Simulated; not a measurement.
Total energies of Ge(vinyl)F3 (C₂H₃F₃Ge) from the program at PBE-D4/def2-TZVPD, gas phase (1 Eh = 27.2114 eV = 2625.5 kJ/mol). The reference geometry is relaxed at PBE0-D4/def2-SVP.

```tsv
atom	x (Å)	y (Å)	z (Å)
Ge1	1.0358	0.5676	-0.3788
C2	-0.5144	-0.5368	-0.3735
C3	-1.2812	-0.5881	0.7188
H4	-0.7533	-1.1157	-1.2711
H5	-1.0453	-0.0100	1.6177
H6	-2.1788	-1.2142	0.7543
F7	1.1716	1.3949	1.1230
F8	1.0492	1.7781	-1.5969
F9	2.5163	-0.2758	-0.5935
```

| state | geometry | energy (Eh) |
| --- | --- | --- |
| charge 0 singlet | reference | -2454.12676 |
| charge -1 doublet | reference | -2454.11721 |
| free Ge atom (triplet) | – | -2076.60198 |
| free C atom (triplet) | – | -37.79605 |
| free H atom (doublet) | – | -0.49962 |
| free F atom (doublet) | – | -99.67049 |

Q: Work out the vertical electron affinity, to the doublet.

A: E(charge 0 singlet) − E(charge -1 doublet) = -2454.12676 − (-2454.11721) = -0.00955 Eh = -0.26 eV; negative, so the extra electron isn't bound.

Q: What is the binding energy per atom against free atoms?

A: Atoms: 1 × (-2076.60198) + 2 × (-37.79605) + 3 × (-0.49962) + 3 × (-99.67049) = -2452.70441 Eh. Binding: -2452.70441 − (-2454.12676) = 1.42235 Eh = 38.70 eV, or 4.30 eV for each of 9 atoms (no zero-point energy, no counterpoise term).

At PBE-D4/def2-TZVPD the highest occupied level of the charge -1 doublet lies above zero (up to 2.75 eV). By energy differences it is unbound by 0.26 eV (vertical, to the charge 0 singlet, at PBE-D4/def2-TZVPD) and held by the finite basis. At PBE-D4/def2-TZVPD the gap within one spin of the charge -1 doublet nearly closes, so an electron or hole may be smeared out by delocalisation error.

Cost: of two timed runs behind this (PBE-D4/def2-TZVPD single point; inputs of 9 atoms), the shorter took 3.3 s of wall time and the longer 13 s, on 4 threads of Intel Xeon Platinum 8259CL. Launch command: `dft run in.yaml --threads 4 --pin off --events-out ev --progress --plain --max-ram 8704MiB`. The hosts were shared, so the times are rough. The program was a development build.
